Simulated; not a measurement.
A nudged elastic band was laid between two geometries of C2H6AlF + H2 (12 atoms, charge 0, multiplicity 1).

The calculation used RKS LDA/6-31G* in the program.

| Item | Value |
| --- | --- |
| movable images | 5 |
| climbing image | yes |
| spring | 5.0 eV/Å² |
| optimiser | quadratic models (default) |
| start path | through a guess of the saddle point |
| force threshold | 0.05 eV/Å |
| iteration limit | 60 |
| end points | relaxed |

Initial state:

```xyz
12
Properties=species:S:1:pos:R:3
Al -0.076 0.051 0.320
C -0.019 0.211 2.254
H -0.927 -0.194 2.737
H 0.859 -0.304 2.685
H 0.062 1.274 2.552
F 1.386 0.177 -0.471
C -1.658 0.006 -0.806
H -2.524 -0.455 -0.295
H -1.959 1.032 -1.092
H -1.480 -0.546 -1.748
H -0.392 -2.218 0.195
H -0.023 -2.178 0.873
```

Final state:

```xyz
12
Properties=species:S:1:pos:R:3
Al 0.078 -0.672 -0.309
C -0.160 -0.184 2.228
H -1.134 0.328 2.233
H 0.254 -0.237 3.249
H 0.572 0.384 1.616
F 1.356 0.399 -0.421
C -1.705 -0.026 -0.701
H -2.478 -0.670 -0.241
H -1.862 1.009 -0.346
H -1.891 -0.025 -1.792
H 0.500 -2.215 -0.204
H -0.283 -1.236 1.893
```

What changes between the two ends?

Bonds broken: Al1–C2, H11–H12. Bonds formed: Al1–H11, C2–H12. C2H6AlF + H2 becomes CH4 + CH4AlF.

Give the energies along the band, and the barrier.

It converged. The highest image is number 3 of 0 to 6, 0.90 eV above the first end and 1.30 eV above the last; the last end lies 0.41 eV below the first. A vibrational analysis at the climbing image gives one clearly imaginary mode, 1138i cm⁻¹: a first-order saddle point. The orbitals stay closed-shell, which can raise the energy where a bond breaks towards radicals; this wasn't checked here.

```
image  path coordinate (Å)  energy (eV)  Al1–C2 (Å)  H11–H12 (Å)  Al1–H11 (Å)
    0                 0.00         0.00        1.94         0.77         2.29
    1                 0.66         0.02        1.94         0.77         2.32
    2                 1.32         0.23        1.95         0.80         2.11
    3                 1.98         0.90        2.08         1.08         1.78
    4                 2.65        -0.09        2.43         1.71         1.62
    5                 3.32        -0.38        2.60         2.19         1.60
    6                 3.98        -0.41        2.59         2.44         1.60
```

What is the geometry of the highest image?


```xyz
12
Properties=species:S:1:pos:R:3:forces:R:3
Al -0.023 -0.318 0.064 0.00 0.00 0.00
C -0.125 -0.118 2.135 0.00 0.00 0.00
H -1.183 -0.068 2.449 0.00 0.00 0.00
H 0.457 -0.608 2.938 0.00 0.00 0.00
H 0.285 0.915 2.097 0.00 0.00 0.00
F 1.436 0.249 -0.488 0.00 0.00 0.00
C -1.706 0.004 -0.820 0.00 0.00 0.00
H -2.515 -0.590 -0.358 0.00 0.00 0.00
H -1.990 1.071 -0.754 0.00 0.00 0.00
H -1.659 -0.261 -1.891 0.00 0.00 0.00
H 0.172 -2.032 0.486 0.00 0.00 0.00
H 0.098 -1.389 1.347 0.00 0.00 0.00
```

What are the harmonic wavenumbers there?

1138i, 90, 97, 138, 191, 225, 414, 481, 584, 627, 690, 727, 750, 874, 992, 1200, 1210, 1244, 1407, 1415, 1419, 1426, 1641, 1947, 2950, 2984, 3037, 3074, 3082, 3088 cm⁻¹.

Time of the run: 2.1 min on 1 thread of Arm Neoverse V2, with other jobs on the host, peak memory 0.12 GiB.
